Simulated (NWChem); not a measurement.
```tsv
	SMILES	formula	geometry optimised at
A	[NH2][Sc]([NH2])[NH2]	ScN3H6	PBE0/def2-SVP
B	C[SiH2]Cl	CH5ClSi	PBE-D3(BJ)/def2-SVP
C	O[Si](O)(C)Cl	CH5ClO2Si	PBE0/def2-SVP
D	CB(O)O[SiH3]	CH7BO2Si	PBE0/def2-SVP
```

**Question.** Rank by dipole moment, lowest first, as NWChem gives it at LDA (Slater exchange, VWN5)/6-31G*. Flexible species stand in one conformer each, which need not be the lowest.

**Answer.** A (0.00 D), C (1.17 D), D (1.62 D), B (2.31 D)
